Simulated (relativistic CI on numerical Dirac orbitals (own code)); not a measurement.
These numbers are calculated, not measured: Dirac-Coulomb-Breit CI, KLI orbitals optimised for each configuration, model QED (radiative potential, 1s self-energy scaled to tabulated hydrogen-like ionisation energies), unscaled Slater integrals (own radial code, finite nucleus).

The strongest absorption lines from the ground level of an ion, among the configurations computed and to levels below about 952 eV (vacuum wavelength in nm, gf): 1.3147 (0.45), 2.6030 (4), 2.6429 (0.99), 2.7845 (1.3), 3.9005 (4), 4.2264 (1.1), 4.3553 (1.7), 4.5107 (0.73).

**Question.** Which ion is it?
A. Ra LII
B. Hg XLIV
C. Ra L
D. Ra LIV

**Answer.** A. Ra LII has 37 electrons and the ground level 4s2 4p6 4d 2D_3/2; the strongest line goes to 4s2 4p5 4d2 2D°_3/2. The pattern of lines fixes the number of electrons, and along that sequence the line energies rise steadily with the charge (about as its square where n changes within one kind of shell, about linearly where n is kept but much faster in heavy ions where fine structure, which grows about as Z⁴, sets the gap, and irregularly where shells cross), which fixes Z. Configurations outside the model, such as inner-shell arrays, can give stronger lines. At this charge energies of transitions that change n are usually good to better than 1 %, and those within a shell (Δn = 0) to a few per cent.

LS names give the leading component of a level, which can be under half, so a name can repeat, a term be missing and a line seem to break the LS rules.

Time and hardware: the run behind this took 2.7 s of wall time on one thread of Arm Neoverse N1. The host was shared with other jobs, which can slow a run.
